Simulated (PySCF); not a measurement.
## $^{17}$O chemical shifts

One conformer, equivalent nuclei averaged, no relativistic terms, no solvent. σ from GIAO-PBE0/pcSseg-1; GFN2-xTB geometry; PySCF 2.14.0 with density-fitted response routines.

Shieldings were converted by a linear fit to measured shifts: $^{17}$O: δ = 266.70 − 0.911σ (rms 10.7 ppm, 155 shifts, 12.2 ppm with the 3 outliers that the fit left out vs liquid water, solution or neat liquid). A few per cent of atoms miss by over 2 rms, more outside the fitted compound classes.

Task: Give the $^{17}$O shifts of `COc1oc(C)cp1`, `O[SiH](O)C1=CC1`, `OC[C@H](F)CC(F)(F)F`.

Result: 
```
                                         compound                  environment  δ (ppm)
[CH3:1][O:2][c:3]1[o:4][c:5]([CH3:6])[cH:7][p:8]1     O4: aromatic ring oxygen    263.1
[CH3:1][O:2][c:3]1[o:4][c:5]([CH3:6])[cH:7][p:8]1             O2: ether oxygen    104.2
                                  O[SiH](O)C1=CC1  oxygen bonded to Si, H (×2)     -1.8
                              OC[C@H](F)CC(F)(F)F               alcohol oxygen    -28.7
```

Task: Order these by $^{17}$O shift, lowest first.
A. O=CN[C@@H]1C[SiH2]1
B. FC(F)(F)/C=P/c1ccco1
C. F[C@H](Cl)COC1=CC1
D. C#C/C=C(/F)OC=C
E. COC[C@H](F)C(F)(F)F

Result: E (-20.8 ppm, ether oxygen), C (53.8 ppm, ether oxygen), D (142.1 ppm, ether oxygen), B (238.5 ppm, aromatic ring oxygen), A (334.2 ppm, amide-type carbonyl oxygen).

In solution the two oxygens of a carboxylic acid give one averaged line by proton exchange, and hydrogen bonding shields acid and N–H amide carbonyl oxygens by tens of ppm; neither is in these numbers.

Cost: 8 timed runs behind this (PBE0/pcSseg-1 NMR shielding; inputs of 12 to 15 atoms) took 11 to 59 s of wall time each (median 27 s), on one thread of various AMD EPYC and Arm Neoverse processors (where recorded). Some hosts were shared with other jobs.
